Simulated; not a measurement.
A CCSD(T) single point on CH6F2Si2 (`F[SiH2]C(F)[SiH3]`).

```yaml
crystal:
  periodic: [false, false, false]
  atoms:
    - {symbol: F, position_ang: [-2.115692, 0.853621, -0.715200]}
    - {symbol: Si, position_ang: [-1.324487, 0.635705, 0.660050]}
    - {symbol: C, position_ang: [0.006947, -0.663622, 0.353505]}
    - {symbol: F, position_ang: [0.619861, -0.892043, 1.603607]}
    - {symbol: Si, position_ang: [1.336450, -0.208152, -0.919143]}
    - {symbol: H, position_ang: [-2.282437, 0.165647, 1.687769]}
    - {symbol: H, position_ang: [-0.709800, 1.923732, 1.057541]}
    - {symbol: H, position_ang: [-0.470170, -1.602216, 0.042158]}
    - {symbol: H, position_ang: [1.987838, 1.065494, -0.522579]}
    - {symbol: H, position_ang: [2.350061, -1.290215, -0.991796]}
    - {symbol: H, position_ang: [0.666830, -0.044753, -2.235213]}
basis:
  gaussian: {orbitals: def2-TZVPP}
correlation: {method: ccsd_t}
```

```sh
$ dft run in.yaml --threads 4 --pin off --events-out ev --progress --plain --max-ram 10444MiB
```

Log, shortened:

```
Functional definition: HF
1547 factors; integrals over basis functions are off by at most 7.7e-4 eV
mean field evaluation 1: about -22263.2569 eV, gradient 3.4e1 eV
mean field evaluation 2: about -22263.5177 eV, gradient 3.5e1 eV
mean field evaluation 4: about -22266.4357 eV, gradient 3.9e0 eV
mean field evaluation 8: about -22266.4968 eV, gradient 2.1e-1 eV
mean field -22266.49696801 eV, -818.2786708007 hartree, gradient 2.5e-6 eV, S^2 0.000000; 0 other end points of the search recorded, 0 dependent functions left out
13 core orbitals not correlated: weight in the atoms' cores, before any rotation towards them, 1.000 or more for the frozen orbitals, at most 0.000 for the correlated occupied ones
reference -22266.49696801 eV, -818.2786708007 hartree; 16, 16 occupied and 232, 232 virtual orbitals, 1547 factors
second order -24.92007580 eV of doubles, -0.00000000 eV of singles
cycle   1  -25.44504323 eV  change   -5.2e-1 eV  update   1.1e-1
cycle   2  -26.06550931 eV  change   -6.2e-1 eV  update   3.4e-2
cycle   3  -26.21638871 eV  change   -1.5e-1 eV  update   1.7e-2
cycle   4  -26.20134295 eV  change    1.5e-2 eV  update   3.5e-3
cycle   5  -26.19912497 eV  change    2.2e-3 eV  update   1.5e-3
cycle   6  -26.20007227 eV  change   -9.5e-4 eV  update   4.5e-4
cycle   7  -26.19985312 eV  change    2.2e-4 eV  update   1.7e-4
cycle   8  -26.19974836 eV  change    1.0e-4 eV  update   5.2e-5
cycle   9  -26.19976978 eV  change   -2.1e-5 eV  update   2.2e-5
perturbative correction -0.83523139 eV, -0.0306941874 hartree
Total energy: -22293.53196918 eV, -819.2721887687 hartree
```

Hardware: 4 threads of an Arm Neoverse V1 on a shared host. Wall time 3.3 min, peak host memory 6.1 GiB.

Correlation energy per correlated electron: -0.845 eV. T1 diagnostic: 0.0121.
